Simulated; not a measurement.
Spin states of Ga(Me)3, started from a rough parent molecule geometry. Each multiplicity (1, 3) was relaxed separately from this start (or a copy with other small noise):

```xyz
13

Ga    -0.0021    -0.0049     0.0001
C     -1.4649    -1.4552    -0.1472
H     -1.1664    -2.2276    -0.8881
H     -2.4177    -1.0540    -0.4612
H     -1.5748    -1.9741     0.7621
C     -0.1748     1.7417    -1.0962
H      0.6286     1.7816    -1.8114
H     -0.0760     2.6312    -0.4468
H     -1.1118     1.8024    -1.6138
C      1.6079    -0.2631     1.2608
H      1.9973     0.6871     1.5733
H      2.4135    -0.8237     0.7229
H      1.3412    -0.8416     2.1455
```

Charge 0. Energies are electronic, without zero-point terms. Runs at multiplicity 5 are not shown (unconverged, doubtful or too high), so this orders the listed states alone. The multiplicity alone is fixed; the spatial state is the one that the search reached.

Results with PBE0/def2-TZVP (unrestricted):

```tsv
state	ΔE (kcal/mol)	<S²>	point group	bonding	Hessian
singlet	0.0	0.00	C1	same bonds, trigonal planar	minimum
triplet	72.6	2.01	C1	unit of C2H6Ga + CH3 held by a long Ga···C bond of 2.61 Å, [CH3].[CH3][Ga][CH3]	minimum
```

- singlet: distances Ga1–C2 1.977 Å, Ga1–C6 1.977 Å, Ga1–C10 1.977 Å; angles at Ga1 120, 120, 120°.
- triplet: distances Ga1–C2 2.011 Å, Ga1–C6 2.011 Å; angles at Ga1 121°.

triplet: Which piece holds the spin is not read from the run.
